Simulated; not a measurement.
The numbers below are computed, except where a source is named.
All-electron atom: Db4+ in [Rn] 5f14 6d1.

Code: a radial shooting solver on a logarithmic mesh with Libxc functionals. Model: scalar-relativistic Kohn-Sham, exchange-only B88, spin-polarised, spherical densities, finite nucleus; open shells are filled with parallel spins first (spin-orbit coupling, left out, can overturn this in heavy ions); Fermi nuclear charge, rms radius 5.96 fm (estimated from 0.836 A^(1/3) + 0.57 fm).

Energy parts (eV):
| part | energy |
|---|---|
| total | -1073245.17 |
| kinetic | 1351032.90 |
| electron-nucleus | -2794369.41 |
| Hartree | 386359.29 |
| exchange | -16267.96 |

Orbitals (lengths in bohr, moments of r in powers of bohr; r(max) is where P^2 peaks):
orbital  occ.  eigenvalue (eV)   <1/r>    r(max)      <r>       <r^4>
1s up       1        -161679.4   159.7  0.006214  0.01105   9.315e-08
1s down     1        -161679.4   159.7  0.006214  0.01105   9.315e-08
2s up       1        -31940.54   37.73   0.03880  0.04635  0.00001185
2s down     1        -31940.52   37.73   0.03880  0.04635  0.00001185
2p up       3        -25044.25   28.72   0.03476  0.04520  0.00001275
2p down     3        -25044.23   28.72   0.03476  0.04520  0.00001275
3s up       1        -8423.396   13.66    0.1112   0.1202   0.0004178
3s down     1        -8423.392   13.66    0.1112   0.1202   0.0004178
3p up       3        -6563.118   11.20    0.1176   0.1278   0.0005654
3p down     3        -6563.114   11.20    0.1176   0.1278   0.0005654
3d up       5        -5272.490   10.19   0.09688   0.1173   0.0004477
3d down     5        -5272.477   10.19   0.09688   0.1173   0.0004477
4s up       1        -2337.234   5.990    0.2463   0.2572    0.007944
4s down     1        -2337.217   5.990    0.2463   0.2572    0.007944
4p up       3        -1733.313   5.039    0.2703   0.2835     0.01204
4p down     3        -1733.297   5.039    0.2703   0.2835     0.01204
4d up       5        -1241.464   4.531    0.2727   0.2927     0.01469
4d down     5        -1241.445   4.531    0.2727   0.2927     0.01469
4f up       7        -760.4495   4.187    0.2315   0.2806     0.01413
4f down     7        -760.4326   4.187    0.2315   0.2806     0.01413
5s up       1        -589.2376   2.805    0.4961   0.5154      0.1226
5s down     1        -589.1955   2.805    0.4961   0.5154      0.1226
5p up       3        -392.3944   2.346    0.5604   0.5893      0.2151
5p down     3        -392.3609   2.346    0.5604   0.5894      0.2151
5d up       5        -219.5774   1.983    0.6208   0.6746      0.3971
5d down     5        -219.5437   1.983    0.6208   0.6745      0.3965
5f up       7         -61.8150   1.469    0.7217   0.8942       1.686
5f down     7         -61.6537   1.473    0.7214   0.8907       1.643
6s up       1        -122.2399   1.210     1.021    1.108       2.665
6s down     1        -121.9279   1.213     1.020    1.105       2.634
6p up       3         -74.9054  0.9323     1.245    1.389       6.823
6p down     3         -74.2464  0.9374     1.242    1.383       6.688
6d up       1         -37.5661  0.6371     1.689    1.972       29.77
6d down     0         -36.4788  0.6411     1.677    1.965       29.64
7s up       0         -37.5169  0.5044     2.333    2.520       68.81
7s down     0         -36.3424  0.5022     2.333    2.530       70.32
7p up       0         -27.0236  0.4000     2.964    3.168       172.0

The highest occupied level is 6d up at -37.566 eV. The electron density at the nucleus is 2.137e+07 e/bohr^3 (large components only). For comparison, the ionisation energy in NIST's Atomic Spectra Database is 43 eV (theoretical). In exact Kohn-Sham theory the highest level is minus the ionisation energy, but local and semilocal functionals leave it too shallow, through self-interaction and a potential that decays too fast; potentials with the right tail come closer. Spin moment in Bohr magnetons: 1. The density falls to 0.001 e/bohr^3 at r = 3.27 bohr.

Cost: the calculation behind this needed 0.4 s on one thread of Arm Neoverse V1. The host was shared with other jobs.
